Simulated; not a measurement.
The gradient vanishes at this geometry of Pb2H4 (point group D2h).

```xyz
6

Pb     0.0000     0.0000    -1.3386
Pb     0.0000     0.0000     1.3386
H      1.0630     1.0630    -2.2505
H     -1.0630    -1.0630    -2.2505
H      1.0630     1.0630     2.2505
H     -1.0630    -1.0630     2.2505
```
Charge 0, spin multiplicity 1.

### Question
Minimum or saddle, according to PBE/def2-TZVP with def2 ECPs, restricted?

### Answer
First-order saddle, 794i cm⁻¹. Vibrational wavenumbers (cm⁻¹): 794i, 165, 236, 348, 354, 394, 453, 605, 1757, 1758, 1807, 1813. The lowest imaginary mode moves mainly H4, H3, H6, H5. Stepping along it and relaxing lowers the energy by 27.3 kcal/mol: the network is kept, and the end is three-dimensional, 5 bonds (2 Pb with 3 neighbours) (that point against this one: Pb–Pb 2.92 against 2.68 Å; H–Pb 1.83 against 1.76 Å; sorted bond angles differing by up to 20°; H–Pb–Pb–H torsions 70/180° against 0/180°), and the point group is then C2h (minimum). Another start of this set ends 20.4 kcal/mol lower than the final point (three-dimensional, 7 bonds (2 H with 2 neighbours, 2 Pb with 4 neighbours); C2v). Spin–orbit coupling is left out, which matters for heavy atoms.
